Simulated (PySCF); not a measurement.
Isomers C6H6F3P:

A. SMILES C(=C)P(C#CC)C(F)(F)F
B. `C=C/P=C(\C=C)C(F)(F)F`
C. SMILES FC(F)(F)C1C=CPC=C1
D. `FC(F)(F)P1C=CCC=C1`

Spectrum 1. $^{1}$H NMR (400 MHz, computed): δ 7.39 (m, 1H), 7.21 (m, 1H), 6.68 (m, 1H), 6.28 (m, 1H), 5.96 (m, 1H), 5.77 (m, 1H). $^{13}$C{$^{1}$H} NMR (computed): δ 190.6 (C), 148.5 (CH), 142.7 (CH2), 137.1 (CH), 134.5 (C), 126.1 (CH2).

Spectrum 2. $^{1}$H NMR (400 MHz, computed): δ 6.73 (m, 2H), 6.59 (m, 2H), 3.01 (m, 2H). $^{13}$C{$^{1}$H} NMR (computed): δ 139.9 (C), 139.9 (CH), 128.8 (CH), 32.7 (CH2).

Spectrum 3. $^{1}$H NMR (400 MHz, computed): δ 6.75 (m, 2H), 6.54 (m, 2H), 4.60 (m, 1H), 3.08 (m, 1H). $^{13}$C{$^{1}$H} NMR (computed): δ 136.6 (C), 135.7 (CH), 132.8 (CH), 48.3 (CH).

Spectrum 4. $^{1}$H NMR (400 MHz, computed): δ 6.59 (m, 1H), 6.47 (m, 1H), 6.43 (m, 1H), 2.31 (s, 3H). $^{13}$C{$^{1}$H} NMR (computed): δ 140.4 (C), 138.5 (CH), 136.4 (CH2), 119.0 (C), 75.1 (C), 6.2 (CH3).

Relativity neglected, one computed conformer, no solvent, one averaged value for each set of equivalent atoms. Coordinates at the GFN2-xTB level; NMR shieldings at PBE0/pcSseg-1/GIAO; PySCF 2.14.

Shifts are taken against calculated references (same method and geometry level): TMS for $^{1}$H (σref 31.72), $^{13}$C (σref 186.93). Splittings of carbon signals by F and P are missing where no couplings were computed. Where no couplings were computed, multiplicities follow the n + 1 count of equivalent neighbours, and m marks all less simple cases (inequivalent or close neighbours, rings, F or P nearby). Shifts are as computed. Against solution values, carbons near 30 ppm lie about +3 ppm off and those near 130 ppm about +5 ppm. Of 1211 compounds with measured shifts, 218 miss one by over three times the rms of a fit or turn the order of signals round; such compounds aren't used in these exercises.

**Question.** Match each spectrum to its structure.

**Answer.** 1–B, 2–D, 3–C, 4–A.

- Spectrum 1 (B): 6 $^{13}$C signals; δC 148.5 is an alkene CH; δC 142.7 is a terminal =CH2 carbon.
- Spectrum 2 (D): 4 $^{13}$C signals; δC 139.9 is a CF3 carbon; δC 139.9 is an alkene CH.
- Spectrum 3 (C): 4 $^{13}$C signals; δC 136.6 is a CF3 carbon; δC 135.7 is an alkene CH.
- Spectrum 4 (A): 6 $^{13}$C signals; δC 140.4 is a CF3 carbon; δC 138.5 is an alkene CH.

Run times: 4 timed runs behind this (PBE0/pcSseg-1 NMR shielding; inputs of 16 atoms) took 33 s to 2.3 min of wall time each, on one thread of AMD EPYC 7R43 or Arm Neoverse V2 (where recorded). Some hosts were shared with other jobs, which can slow a run.
